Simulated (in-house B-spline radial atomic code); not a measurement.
**RPA and G0W0 on SCAN: Pa5+**

Configuration [Xe] 4f14 5d10 6s2 6p6, mean-field start SCAN. Computed with a B-spline radial code for spherical atoms: all electrons, scalar-relativistic (spin-free one-electron X2C), finite nucleus, each spin shell either full or empty, empty states to l = 9 with an (l + 1/2)⁻⁴ tail; G0W0 by contour deformation at full frequency.

Without the two-electron picture change, the correlation of inner shells comes somewhat too large for so heavy an element.

Spin-orbit coupling, left out, splits p levels strongly here.

Command:
```bash
python run_gw.py task.json out
```
Settings (radii: box in bohr, nucleus in fm):
```
Z                        91
electrons                86
configuration            [Xe] 4f14 5d10 6s2 6p6
hamiltonian              x2c
method                   scan,scan
lmax                     9
rms_radius               5.69952
spin_polarised           False
box_radius               10.43
intervals                66
```

Cost of the run: 7.2 s on 1 thread of Arm Neoverse N1, on a shared host.

Energies (hartree):

```csv
term,value
mean-field total,-27211.78808
Hartree-Fock functional on these orbitals,-27203.53153
direct second order,-8.8306
second-order exchange,2.1703
SOSEX correction,2.058
```

Task: What is the RPA correlation energy, and what remains with SOSEX?

Result: RPA gives -7.8479 hartree (-2.48 eV per electron); RPA + SOSEX gives -5.7899, and the second-order doubles -6.6603 hartree (no singles). SOSEX takes back 26 % of the RPA value.

Quasi-particle levels (eV):

```csv
level,occupied,mean field,Σx - vxc,Σc,QP weight,G0W0
6p,yes,-70.74,-5.17,?,?,?
5f,no,-52.26,11.36,-4.54,0.934,-45.44
```

G0W0 = mean field + (Σx - vxc) + Σc, with Σc (partial-wave tail included) taken at the quasi-particle energy. Only the outer levels were computed. Levels of low weight are left out.

Task: Where does G0W0 put 6p?

Result: At -76.84 eV, with Σc = -0.94 eV and a quasi-particle weight of 0.936. The tabulated removal energy is 72 ± 2 eV (NIST, tabulated theory); the calculation leaves out spin-orbit coupling, Breit and QED terms, and what these don't explain is the method's own error.
